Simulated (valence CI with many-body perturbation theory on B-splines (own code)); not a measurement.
**Hyperfine factors and g values of Mc⁴³⁺**

Level of theory: valence CI with perturbative core correlation (CI+MBPT): four valence electrons over a frozen Dirac-Fock core [Xe] 4f14, a basis of 7 s, 7 p, 8 d, 6 f, 4 g, 1 h functions for each j, with the one-electron correlation potential Σ1 (screened to all orders), the two-electron term Σ2, the three-electron term Σ3, Breit, model QED; selected single and double excitations, second order for the rest, scaled by the run's own slope (own B-spline code, finite nucleus).

The last digits are not significant, and no measured levels were compared; by estimate large intervals hold to a few tenths of a per cent, small ones and those within an open d or f shell to about a per cent. Excitations out of the core, of the other parity, are not computed and may begin above about 140 eV (a cautious bound); beyond it only levels of the ground parity were kept, without lifetimes. The start configuration was taken from a lighter ion of the sequence.

A/g_I is the dipole constant over the nuclear g factor μ/I (μ in nuclear magnetons, uniformly magnetised nucleus), B/Q the quadrupole constant per barn. Both hold the static response of the core; the bare values leave it out. Large factors of s and p1/2 electrons are usually good to 5 to 10 %; those of open d and f shells near neutrality can be off by tens of per cent, and small factors of p3/2, d and f electrons come from cancelling terms and can be off by a factor of two or in sign, in half-filled shells by more. B is blank for J = 1/2, where it vanishes, and for nearly pure S terms. Energies count from the lowest level. Levels with J = 0 are left out.

Levels are named by their leading jj configuration (3d3/2^4 stands for four electrons in 3d with j = 3/2), which in mixed levels can hold well under half, so a name can repeat and another be missing. Letters in brackets count levels of one name in rising energy.

```tsv
Level	E (eV)	g	A/g_I (MHz)	A/g_I bare	B/Q (MHz/b)	B/Q bare
(5d3/2^3 5d5/2) J=1	44.06	1.497	-12000	-6150	7210	6250
(5d3/2^3 5d5/2) J=4	48.54	1.054	23200	26400	-3860	-5420
(5d3/2^3 5d5/2) J=2	49.58	1.174	13700	17700	36500	33600
(5d3/2^3 5d5/2) J=3	50.56	1.094	20300	23900	27900	25100
(5d3/2^2 5d5/2^2) J=2 [a]	90.97	1.351	-1950	2410	15600	14400
(5d3/2^2 5d5/2^2) J=4 [a]	92.56	1.136	16900	20600	-16600	-16400
(5d3/2^2 5d5/2^2) J=3 [a]	92.93	1.200	11300	15200	5420	4790
(5d3/2^2 5d5/2^2) J=5	94.49	1.086	20200	23400	23100	20600
(5d3/2^2 5d5/2^2) J=6	95.84	1.067	22100	25300	30000	26700
(5d3/2^2 5d5/2^2) J=1	96.00	1.028	26100	29500	6050	5280
(5d3/2^2 5d5/2^2) J=3 [b]	96.85	1.043	24600	28000	4200	3780
(5d3/2^2 5d5/2^2) J=4 [b]	97.57	1.036	24200	27100	-2900	-1990
(5d3/2^2 5d5/2^2) J=2 [b]	97.88	1.067	22000	25200	17200	15700
(5d3/2^2 5d5/2^2) J=2 [c]	102.09	0.961	31100	34000	-6470	-6320
(5d3/2^2 5d5/2^2) J=4 [c]	103.73	1.172	13900	17900	45700	41700
(5d3/2^2 5d5/2^2) J=2 [d]	108.13	1.079	21700	25200	-22700	-20400
(5d3/2 5d5/2^3) J=4 [a]	139.73	1.187	12100	15900	-33000	-30700
(5d3/2 5d5/2^3) J=3 [a]	139.94	1.242	6770	10500	6190	6390
(5d3/2 5d5/2^3) J=1 [a]	141.61	1.079	18600	20700	9330	7860
(5d3/2 5d5/2^3) J=5	142.59	1.138	16400	20000	-20400	-19000
(5d3/2 5d5/2^3) J=6	142.98	1.090	19900	23000	41300	38700
(5d3/2 5d5/2^3) J=2 [a]	144.92	1.053	23600	26900	20800	18100
(5d3/2 5d5/2^3) J=3 [b]	145.68	1.086	20300	23500	7460	8020
(5d3/2 5d5/2^3) J=1 [b]	150.22	1.380	-1870	3820	-20300	-18100
(5d3/2 5d5/2^3) J=3 [c]	150.52	1.059	22500	25600	37700	33700
(5d3/2 5d5/2^3) J=4 [b]	150.84	1.055	22800	25800	39300	36700
(5d3/2 5d5/2^3) J=2 [b]	151.63	1.122	17700	21200	-51500	-46800
(5d5/2^4) J=4	190.53	1.178	12400	15900	-31000	-27600
(5d5/2^4) J=2	193.36	1.157	13200	16200	23000	20500
```

The run behind this took 1.9 min of wall time on one thread of Intel Xeon at 2.3 GHz. The host was shared with other jobs.
